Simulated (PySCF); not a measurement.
A series of related molecules.

All values: PBE0/pcSseg-1 (PySCF) at GFN2-xTB geometries, gas phase, one conformer each.

Task: Rank by HOMO–LUMO gap, lowest first.
A. `C[C@H](F)CC[C@@H](C)[SiH3]`
B. `C[C@H](F)CCNC([SiH3])[SiH3]`
C. `[SiH3]CCC[C@@H](F)C`
D. `C[C@@H](F)/C=C\C([SiH3])[SiH3]`
E. `F[C@@H](CC[C@H]([SiH2]Cl)[SiH3])C`
F. `C[C@H](Cl)CCC([SiH3])[SiH3]`

Result: B (6.73 eV), D (6.92 eV), E (8.48 eV), F (8.69 eV), A (9.11 eV), C (9.23 eV).

Task: Rank by the lowest IAO charge on any atom, lowest value first.
A. `C[C@H](F)CC[C@@H](C)[SiH3]`
B. `C[C@H](F)CC[SiH]([SiH3])[SiH3]`
C. `C(C[C@H](C)F)NC([SiH3])[SiH3]`
D. `CCCCC([SiH3])[SiH3]`

Result: D (-0.637 e), C (-0.530 e), B (-0.508 e), A (-0.437 e).

Task: Rank by LUMO energy, highest first.
A. `C[C@H](F)CCC[SiH3]`
B. `C[C@@H](F)/C=C\C([SiH3])[SiH3]`
C. `CO[C@@H](F)CCC([SiH3])[SiH3]`
D. `C[C@@H](F)CC[C@@H]([SiH3])[SiH2]Cl`
E. `C[C@H](F)CC[SiH]([SiH3])[SiH3]`

Result: A (0.91 eV), C (0.50 eV), D (0.11 eV), B (-0.18 eV), E (-0.44 eV).

All values together:

| SMILES | change | formula | μ (D) | HOMO (eV) | LUMO (eV) | lowest IAO charge (e) | highest IAO charge (e) | lowest Hirshfeld charge (e) | highest Hirshfeld charge (e) |
| --- | --- | --- | --- | --- | --- | --- | --- | --- | --- |
| C[C@@H](F)CCC([SiH3])[SiH3] | parent | C5H15FSi2 | 2.13 | -8.19 | 0.50 | -0.636 (C) | +0.593 (Si) | -0.188 (C) | +0.307 (Si) |
| CO[C@@H](F)CCC([SiH3])[SiH3] | O inserted into a C-C bond | C5H15FOSi2 | 2.04 | -8.23 | 0.50 | -0.636 (C) | +0.594 (Si) | -0.187 (C) | +0.307 (Si) |
| C[C@@H](F)/C=C\C([SiH3])[SiH3] | C-C bond made double | C5H13FSi2 | 1.78 | -7.10 | -0.18 | -0.639 (C) | +0.605 (Si) | -0.188 (C) | +0.313 (Si) |
| C[C@H](F)CC[C@@H](C)[SiH3] | Si replaced by C | C6H15FSi | 1.09 | -8.21 | 0.89 | -0.437 (C) | +0.575 (Si) | -0.126 (C) | +0.305 (Si) |
| C[C@H](F)CCNC([SiH3])[SiH3] | NH inserted into a C-C bond | C5H16FNSi2 | 1.36 | -6.23 | 0.50 | -0.530 (C) | +0.585 (Si) | -0.163 (N) | +0.300 (Si) |
| FCCCC([SiH3])[SiH3] | terminal C group replaced by H | C4H13FSi2 | 1.37 | -8.28 | 0.48 | -0.638 (C) | +0.580 (Si) | -0.187 (C) | +0.304 (Si) |
| CCCCC([SiH3])[SiH3] | terminal F group replaced by H | C5H16Si2 | 0.94 | -8.09 | 0.56 | -0.637 (C) | +0.592 (Si) | -0.188 (C) | +0.305 (Si) |
| C[C@H](F)CC[SiH]([SiH3])[SiH3] | C replaced by Si | C4H15FSi3 | 1.87 | -8.12 | -0.44 | -0.508 (C) | +0.306 (Si) | -0.158 (C) | +0.211 (Si) |
| C[C@@H](F)CC[C@@H]([SiH3])[SiH2]Cl | H on Si replaced by Cl | C5H14ClFSi2 | 2.17 | -8.37 | 0.11 | -0.650 (C) | +0.786 (Si) | -0.192 (C) | +0.337 (Si) |
| C[C@H](F)CCC[SiH3] | terminal Si group replaced by H | C5H13FSi | 1.99 | -8.33 | 0.91 | -0.530 (C) | +0.602 (Si) | -0.154 (C) | +0.315 (Si) |
| C[C@H](Cl)CCC([SiH3])[SiH3] | F replaced by Cl | C5H15ClSi2 | 2.41 | -8.21 | 0.48 | -0.637 (C) | +0.594 (Si) | -0.188 (C) | +0.307 (Si) |
| F[C@H]([SiH3])CCC([SiH3])[SiH3] | C replaced by Si | C4H15FSi3 | 1.30 | -8.19 | 0.47 | -0.639 (C) | +0.595 (Si) | -0.187 (C) | +0.313 (Si) |

Conformers: `[CH3:1][C@@H:2]([F:3])[CH2:4][CH2:5][CH:6]([SiH3:7])[SiH3:8]` with C1–C2–C4–C5 173°, C2–C4–C5–C6 -177°, C4–C5–C6–Si7 -64°; `[CH3:1][O:2][C@@H:3]([F:4])[CH2:5][CH2:6][CH:7]([SiH3:8])[SiH3:9]` with C1–O2–C3–F4 66°, O2–C3–C5–C6 175°, C3–C5–C6–C7 -178°, C5–C6–C7–Si8 169°; `[CH3:1][C@@H:2]([F:3])/[CH:4]=[CH:5]\[CH:6]([SiH3:7])[SiH3:8]` with C1–C2–C4–C5 89°, C4–C5–C6–Si7 -122°; `[CH3:1][C@H:2]([F:3])[CH2:4][CH2:5][C@@H:6]([CH3:7])[SiH3:8]` with C1–C2–C4–C5 -177°, C2–C4–C5–C6 -177°, C4–C5–C6–C7 173°; `[CH3:1][C@H:2]([F:3])[CH2:4][CH2:5][NH:6][CH:7]([SiH3:8])[SiH3:9]` with C1–C2–C4–C5 176°, C2–C4–C5–N6 69°, C4–C5–N6–C7 170°, C5–N6–C7–Si8 57°; `[F:1][CH2:2][CH2:3][CH2:4][CH:5]([SiH3:6])[SiH3:7]` with F1–C2–C3–C4 66°, C2–C3–C4–C5 -179°, C3–C4–C5–Si6 -66°; `[CH3:1][CH2:2][CH2:3][CH2:4][CH:5]([SiH3:6])[SiH3:7]` with C1–C2–C3–C4 178°, C2–C3–C4–C5 -176°, C3–C4–C5–Si6 169°; `[CH3:1][C@H:2]([F:3])[CH2:4][CH2:5][SiH:6]([SiH3:7])[SiH3:8]` with C1–C2–C4–C5 -175°, C2–C4–C5–Si6 -178°, C4–C5–Si6–Si7 -173°; `[CH3:1][C@@H:2]([F:3])[CH2:4][CH2:5][C@@H:6]([SiH3:7])[SiH2:8][Cl:9]` with C1–C2–C4–C5 70°, C2–C4–C5–C6 177°, C4–C5–C6–Si7 -65°, C5–C6–Si8–Cl9 160°; `[CH3:1][C@H:2]([F:3])[CH2:4][CH2:5][CH2:6][SiH3:7]` with C1–C2–C4–C5 -177°, C2–C4–C5–C6 180°, C4–C5–C6–Si7 179°; `[CH3:1][C@H:2]([Cl:3])[CH2:4][CH2:5][CH:6]([SiH3:7])[SiH3:8]` with C1–C2–C4–C5 -173°, C2–C4–C5–C6 178°, C4–C5–C6–Si7 -171°; `[F:1][C@H:2]([SiH3:3])[CH2:4][CH2:5][CH:6]([SiH3:7])[SiH3:8]` with F1–C2–C4–C5 -63°, C2–C4–C5–C6 177°, C4–C5–C6–Si7 -64°.

Task: Give the shifts from the parent, `C[C@@H](F)CCC([SiH3])[SiH3]`.

Result: 
| SMILES | change in μ (D) | change in HOMO (eV) | change in LUMO (eV) |
| --- | --- | --- | --- |
| CO[C@@H](F)CCC([SiH3])[SiH3] | -0.09 | -0.04 | 0.00 |
| C[C@@H](F)/C=C\C([SiH3])[SiH3] | -0.35 | +1.09 | -0.68 |
| C[C@H](F)CC[C@@H](C)[SiH3] | -1.04 | -0.02 | +0.39 |
| C[C@H](F)CCNC([SiH3])[SiH3] | -0.77 | +1.96 | 0.00 |
| FCCCC([SiH3])[SiH3] | -0.76 | -0.09 | -0.02 |
| CCCCC([SiH3])[SiH3] | -1.19 | +0.10 | +0.06 |
| C[C@H](F)CC[SiH]([SiH3])[SiH3] | -0.26 | +0.07 | -0.94 |
| C[C@@H](F)CC[C@@H]([SiH3])[SiH2]Cl | +0.04 | -0.18 | -0.39 |
| C[C@H](F)CCC[SiH3] | -0.14 | -0.14 | +0.41 |
| C[C@H](Cl)CCC([SiH3])[SiH3] | +0.28 | -0.02 | -0.02 |
| F[C@H]([SiH3])CCC([SiH3])[SiH3] | -0.83 | 0.00 | -0.03 |

Time and hardware: 12 timed runs behind this (PBE0/pcSseg-1 NMR shielding; inputs of 20 to 25 atoms) needed 63 s to 2.4 min of wall time each (median 1.9 min), on one thread of Arm Neoverse N1 or Intel Xeon at 2.5 GHz. The hosts were shared with other jobs, which can slow a run.
